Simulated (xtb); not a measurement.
C₂H₄N (SMILES C1C[N-]1), charge -1, singlet, at a GFN2-xTB geometry; xtb with GFN1-xTB.

Input for xtb:
```
$ xtb mol.xyz --gfn 1 --chrg -1 --etemp 10000 --json

# file mol.xyz
7

C      0.00053708    -0.29763305     0.73739135
N      0.02207973     0.89812000    -0.00210434
C     -0.01524667    -0.30069722    -0.73598944
H     -0.91663414    -0.64909318     1.27941084
H     -0.94380325    -0.65436763    -1.25676992
H      0.91065294    -0.69406156     1.25992935
H      0.88348383    -0.69933602    -1.27625141
```

Q: Predict the main parts of the log of this xtb run.

A: 
```
   ID    Z sym.   atoms
    1    6 C      1, 3
    2    7 N      2
    3    1 H      4-7

           -------------------------------------------------
          |                Calculation Setup                |
           -------------------------------------------------

           -------------------------------------------------
          |                 G F N 1 - x T B                 |
           -------------------------------------------------

          ...................................................
          :                      SETUP                      :
          :.................................................:
          :  # basis functions                  20          :
          :  # atomic orbitals                  20          :
          :  # shells                           14          :
          :  # electrons                        18          :
          :  # halogen bonds                     0          :
          :  max. iterations                   250          :
          :  Hamiltonian                  GFN1-xTB          :
          :  restarted?                      false          :
          :  GBSA solvation                  false          :
          :  PC potential                    false          :
          :  electronic temp.        10000.0000000     K    :
          :  accuracy                    1.0000000          :
          :  -> integral cutoff          0.2500000E+02      :
          :  -> integral neglect         0.1000000E-07      :
          :  -> SCF convergence          0.1000000E-05 Eh   :
          :  -> wf. convergence          0.2000000E-04 e    :
          :  Broyden damping             0.4000000          :
          :  net charge                         -1          :
          :  unpaired electrons                  0          :
          ...................................................

 iter      E             dE          RMSdq      gap      omega  full diag
   1     -9.7533109 -0.975331E+01  0.855E+00    5.16       0.0  T
   2     -9.7845206 -0.312097E-01  0.504E+00    4.80       1.0  T
   3     -9.7852174 -0.696799E-03  0.112E+00    5.20       1.0  T
   4     -9.7859769 -0.759504E-03  0.804E-02    5.00       1.0  T
   5     -9.7860023 -0.253624E-04  0.705E-03    5.01       5.4  T
   6     -9.7860024 -0.157514E-06  0.126E-03    5.01      30.0  T
   7     -9.7860024 -0.680937E-08  0.777E-05    5.01     486.3  T
   8     -9.7860024 -0.229416E-10  0.139E-07    5.01  100000.0  T

   *** convergence criteria satisfied after 8 iterations ***

         :::::::::::::::::::::::::::::::::::::::::::::::::::::
         ::                     SUMMARY                     ::
         :::::::::::::::::::::::::::::::::::::::::::::::::::::
         :: total energy              -9.688275078854 Eh    ::
         :: gradient norm              0.056737286781 Eh/a0 ::
         :: HOMO-LUMO gap              5.011408109082 eV    ::
         ::.................................................::
         :: SCC energy                -9.786002438184 Eh    ::
         :: -> electrostatic           0.168768009547 Eh    ::
         :: repulsion energy           0.099031504206 Eh    ::
         :: dispersion energy         -0.001304144876 Eh    ::
         :: halogen bond corr.         0.000000000000 Eh    ::
         :: add. restraining           0.000000000000 Eh    ::
         :: total charge              -1.000000000001 e     ::
         :::::::::::::::::::::::::::::::::::::::::::::::::::::

           -------------------------------------------------
          |                Property Printout                |
           -------------------------------------------------

    * Orbital Energies and Occupations

         #    Occupation            Energy/Eh            Energy/eV
      -------------------------------------------------------------
         1        2.0000           -0.4492465             -12.2246
         2        2.0000           -0.3541019              -9.6356
         3        2.0000           -0.3526960              -9.5973
         4        1.9999           -0.3073547              -8.3635
         5        1.9994           -0.2451332              -6.6704
         6        1.9994           -0.2410080              -6.5582
         7        1.9975           -0.1968321              -5.3561
         8        1.9838           -0.1379476              -3.7537
         9        1.8521           -0.0656778              -1.7872 (HOMO)
        10        0.0720            0.1184881               3.2242 (LUMO)
        11        0.0516            0.1293278               3.5192
        12        0.0277            0.1494383               4.0664
        13        0.0100            0.1818909               4.9495
        14        0.0066            0.1950209               5.3068
        15        0.0000            0.4306432              11.7184
        16        0.0000            0.4620007              12.5717
        17        0.0000            0.4853891              13.2081
        18                          0.5621677              15.2974
        19                          0.5947985              16.1853
        20                          0.6163323              16.7713
      -------------------------------------------------------------
                  HL-Gap            0.1841659 Eh            5.0114 eV
             Fermi-level            0.0143543 Eh            0.3906 eV

  Mulliken/CM5 charges         n(s)   n(p)   n(d)
     1C     0.08253  0.05212   0.953  2.964  0.000
     2N    -0.71183 -0.87591   1.647  4.065  0.000
     3C     0.08253  0.05212   0.953  2.964  0.000
     4H    -0.11331 -0.05708   1.113  0.000  0.000
     5H    -0.11331 -0.05708   1.113  0.000  0.000
     6H    -0.11331 -0.05708   1.113  0.000  0.000
     7H    -0.11331 -0.05708   1.113  0.000  0.000

Wiberg/Mayer (AO) data.
largest (>0.10) Wiberg bond orders for each atom

 ---------------------------------------------------------------------------
     #   Z sym  total        # sym  WBO       # sym  WBO       # sym  WBO
 ---------------------------------------------------------------------------
     1   6 C    3.906 --     2 N    1.029     4 H    0.957     6 H    0.957
                             3 C    0.955
     2   7 N    2.189 --     1 C    1.029     3 C    1.029
     3   6 C    3.906 --     2 N    1.029     5 H    0.957     7 H    0.957
                             1 C    0.955
     4   1 H    1.013 --     1 C    0.957
     5   1 H    1.013 --     3 C    0.957
     6   1 H    1.013 --     1 C    0.957
     7   1 H    1.013 --     3 C    0.957
 ---------------------------------------------------------------------------

Topologies differ in total number of bonds
Writing topology from bond orders to xtbtopo.mol

 dipole moment from electron density (au)
     X       Y       Z
  -0.0329  -1.3373   0.0031  total (Debye):    3.400

           -------------------------------------------------
          | TOTAL ENERGY               -9.688275078854 Eh   |
          | GRADIENT NORM               0.056737286781 Eh/α |
          | HOMO-LUMO GAP               5.011408109082 eV   |
           -------------------------------------------------

normal termination of xtb
```
